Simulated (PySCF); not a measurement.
Compound: C₄H₁₀O₂Si₂.
Cartesian coordinates in Å at the GFN2-xTB level; atoms count from 1:
```xyz
18
C4H10O2Si2 angstrom
C     -2.6983    0.4426    0.9531
C     -2.2400    0.5499   -0.4767
O     -2.8807    1.1323   -1.3249
Si    -0.6040   -0.2658   -0.9805
C      0.0453   -1.7292    0.0337
C      0.8001   -0.4386    0.3053
O      2.1075   -0.4064   -0.1343
Si     3.1132    0.8431   -0.3535
H     -1.9043    0.7644    1.6232
H     -2.9195   -0.6006    1.1713
H     -3.5906    1.0432    1.1148
H     -0.2365   -0.1605   -2.3778
H     -0.5058   -2.1465    0.8648
H      0.6289   -2.4782   -0.4814
H      0.6933   -0.0180    1.3036
H      4.2655    0.1243   -0.8698
H      2.5442    1.8134   -1.2941
H      3.3727    1.5370    0.9117
```

NICS = −σ at a ghost point: NICS(0) at the centroid of the ring atoms, NICS(1) 1 Å to either side along the normal of their mean plane, zz for the tensor component along that normal. Level: GIAO PBE0/pcSseg-1 (PySCF, non-relativistic, gas phase) on the GFN2-xTB geometry, one conformer.

Ring bond lengths (Å), with Mayer bond orders in brackets: Si4–C5 1.895 (0.91), C5–C6 1.520 (0.90), C6–Si4 1.912 (0.88).

Give the NICS values of each ring in ppm.

```tsv
ring	type	NICS(0)	NICS(1), two faces	NICS(1)zz, two faces	rms pucker (Å)	centre to ring atoms, mean (Å)
Si4–C5–C6	3-membered ring with Si; formal bonds all single	-23.8	-8.2 / -6.7	-20.9 / -12.8	0.00	1.03
```

What can be read from them?

- Si4–C5–C6: mean NICS(1)zz -16.8 ppm, shielded. Si4, C5, C6 have four or more neighbours; no verdict on aromaticity is drawn. The two faces differ by 8.1 ppm, so no symmetry operation interchanges them. NICS(0) lies 16 ppm below the mean NICS(1).

What field does 11.7 T along the ring normal induce along that normal at the second NICS(1) probe listed for ring Si4–C5–C6, 1 Å off the ring?

NICSzz × B0 = -12.8 ppm × 11.7 T = -150 μT, against the applied field.

How shielded are the nuclei of the rings and their hydrogens (means over atoms taken as equivalent)?

| atoms | environment | σ isotropic (ppm) | principal values of the symmetric part, first atom (ppm) |
| --- | --- | --- | --- |
| Si4 | SiH silicon | 486.4 | 365.7, 373.9, 719.6 |
| C5 | sp3 carbon bound to silicon | 174.9 | 145.2, 174.2, 205.3 |
| C6 | sp3 carbon bound to oxygen | 126.0 | 77.8, 104.3, 195.9 |
| H12 | Si–H hydrogen | 28.47 | 23.7, 26.8, 34.9 |
| H13 | methylene hydrogen | 30.15 | 25.1, 26.7, 38.7 |
| H14 | methylene hydrogen | 30.62 | 26.1, 27.2, 38.5 |
| H15 | methine hydrogen | 27.13 | 21.7, 27.1, 32.5 |

Time and hardware: the PBE0/pcSseg-1 NMR shielding run behind this (18 atoms in its input) needed 42 s on one thread of Arm Neoverse V1, with a peak memory of 0.92 GiB. The machine was shared, so the time is rough.
